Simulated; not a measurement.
The gradient vanishes at this geometry of H4SSi2 (point group C1).

```xyz
7

Si     1.3052     0.1554    -0.0600
Si    -1.0407    -0.0443     0.0324
S      2.5269    -1.3824     0.0431
H      1.7986     1.5675    -0.2217
H     -1.6853     1.2998     0.1613
H     -1.4029    -0.9020     1.2001
H     -1.5034    -0.6986    -1.2302
```
Charge 0, spin multiplicity 1.

### Question
A frequency calculation with PBE/def2-TZVP, restricted follows. What does it show?

### Answer
First-order saddle, 47i cm⁻¹. Harmonic wavenumbers (cm⁻¹): 47i, 127, 347, 387, 488, 506 (the lowest ones). The lowest imaginary mode moves mainly H7, H5, H6. Stepping along it and relaxing lowers the energy by 0.009 eV: the bonds are kept (that point against this one: another conformation, H–Si–Si–S torsions 0/121° against 49/70/170°), and the point group is then Cs (minimum). Another start of this set ends 0.64 eV lower than the final point ([SiH2]1[SiH2]S1; C2v).
